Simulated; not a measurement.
A set of 12 reactions (redistribution), with CCSD(T)/CBS values in kJ/mol:

| reaction | ΔE |
| --- | --- |
| `O[Si]([SiH3])(Cl)Cl` + `OC[SiH2]O` → `O[SiH2]C[Si](O)(Cl)Cl` + `O[SiH3]` | -235.4 |
| `[NH2][GeH2][NH][GeH2][NH2]` + `N[SiH2]CCl` → `[NH2][GeH2][CH2]Cl` + `N[SiH2][NH][GeH2][NH2]` | -36.5 |
| `B[SiH](F)[SiH2]N` + `CBCl` → `N[SiH2][SiH2]F` + `BB(C)Cl` | -6.0 |
| `[Br][Sn][Br]` + `CCB(Cl)Cl` → `[Cl][Sn][Br]` + `CCB(Cl)Br` | 21.6 |
| `C[N](C)[SnH2][OH]` + `F[C@@H]([SiH3])[C@@H](F)Cl` → `C[N](C)[SnH]([OH])[F]` + `FC([SiH3])CCl` | -156.2 |
| `[CH3][Al]1[BH][SiH2]1` + `BOC[SiH3]` → `B[O][Al]1[BH][SiH2]1` + `CC[SiH3]` | -173.9 |
| `[F][Ga]([F])[O][SiH3]` + `C[NH][AlH2]` → `[AlH2][NH][SiH3]` + `C[O][Ga]([F])[F]` | 62.4 |
| `[CH3][Sb]([CH3])[SH]` + `C=[C](O)[AlH2]` → `[CH3][Sb]([CH3])[OH]` + `C=[C]([AlH2])S` | 4.7 |
| `N[BH][SnH]([F])[Cl]` + `F[SiH2]O[SiH3]` → `NBO[SiH2]F` + `[F][SnH]([SiH3])[Cl]` | -24.7 |
| `[Br][Sn][Br]` + `[CH3][SnH]([OH])[OH]` → `[CH3][Sn][Br]` + `[OH][SnH]([OH])[Br]` | 56.2 |
| `FC1N[SiH2]1` + `[CH3][SnH]([CH3])[AlH2]` → `F[C@H]1N[Si@@H]1[AlH2]` + `[CH3][SnH2][CH3]` | 28.7 |
| `[CH3][V]([CH3])(=[O])[F]` + `[O]=[Mo]([OH])([OH])=[S]` → `[CH3][V](=[O])([OH])[F]` + `[CH3][Mo](=[O])([OH])=[S]` | -44.3 |

Gas-phase electronic energies from the program, PBE0-D4/def2-TZVP geometries. CBS: MP2 limit from def2 TZ/QZ plus the TZ coupled-cluster correction, frozen cores. This one scheme is used for every species. DFT in def2-TZVPP. B3LYP here is the variant with VWN-RPA as its local correlation; programs differ in this. def2 core potentials past Kr. For Br, Ga, Ge, Mo, Sb, Sn, V outer-core shells are correlated without core-valence functions, which leaves a few kJ/mol of doubt a bond. Scalar relativity is left out up to krypton. One conformer a species, not always the lowest. Close contacts that the SMILES don't draw, and that count in the energies: H···Al 1.92 Å in `[CH3][Al]1[BH][SiH2]1`; H···Al 1.94 Å in `B[O][Al]1[BH][SiH2]1`.

Q: Give the mean, mean absolute and largest difference (level minus CCSD(T)/CBS, kJ/mol) for: PBE-D4, r2SCAN-D4, PBE0-D4, ωB97X-V, B2PLYP, r2SCAN, PBE0, B3LYP, MP2/def2-TZVPP, SCS-MP2/def2-TZVPP, CCSD(T)/def2-TZVPP, HF/def2-QZVPP, HF/CBS(def2), MP2/CBS(def2). (Estimate.)

A: The calculation gave: 
| level | mean | mean absolute | largest |
| --- | --- | --- | --- |
| PBE-D4 | 5.4 | 11.0 | 31.8 |
| r2SCAN-D4 | 2.1 | 5.4 | 10.4 |
| PBE0-D4 | 4.1 | 7.9 | 18.6 |
| ωB97X-V | 2.4 | 4.8 | 11.9 |
| B2PLYP | 1.4 | 2.4 | 4.9 |
| r2SCAN | 2.2 | 5.5 | 10.3 |
| PBE0 | 4.3 | 8.2 | 23.1 |
| B3LYP | 4.0 | 6.1 | 19.3 |
| MP2/def2-TZVPP | -1.2 | 3.4 | -16.7 |
| SCS-MP2/def2-TZVPP | -0.3 | 3.2 | -8.9 |
| CCSD(T)/def2-TZVPP | 0.7 | 2.2 | 11.5 |
| HF/def2-QZVPP | 0.5 | 6.3 | -15.0 |
| HF/CBS(def2) | 0.4 | 6.2 | -15.1 |
| MP2/CBS(def2) | -1.9 | 4.8 | -16.9 |

The largest T1 diagnostic in the set is 0.031, for `[CH3][V](=[O])([OH])[F]` (customary mark 0.02).

CCSD(T)/CBS is a level of theory with its own doubt, and the functionals carry their triple-zeta basis error, so these figures describe this set and don't rank the functionals.

Wall times of runs on species here (3 to 14 atoms): PBE-D4/def2-TZVPP single point (47 runs), 1.1 to 9.5 s each on 2 to 4 threads, plus one NVIDIA H100 GPU for 5 of the runs; r2SCAN-D4/def2-TZVPP single point (47 runs), 1.7 to 11 s each on 2 to 4 threads, plus one NVIDIA H100 GPU for 5 of the runs; wB97X-V/def2-TZVPP single point (47 runs), 2.2 to 20 s each on 2 to 4 threads, plus one NVIDIA H100 GPU for 5 of the runs; MP2/def2-QZVPP single point (46 runs), 3.3 to 67 s each on 2 to 4 threads, plus one NVIDIA H100 GPU for 6 of the runs; PBE0-D4/def2-TZVP relaxation (47 runs), 6 s to 3.7 min each on 2 to 4 threads, plus one NVIDIA H100 GPU for 6 of the runs; PBE0-D4/def2-TZVP vibrational analysis (34 runs), 14 s to 5.3 min each on 2 to 4 threads, plus one NVIDIA H100 GPU for one of the runs. They ran on various AMD EPYC, Arm Neoverse and Intel Xeon processors (where recorded). Some hosts and some GPUs were shared, and the program was a development build.
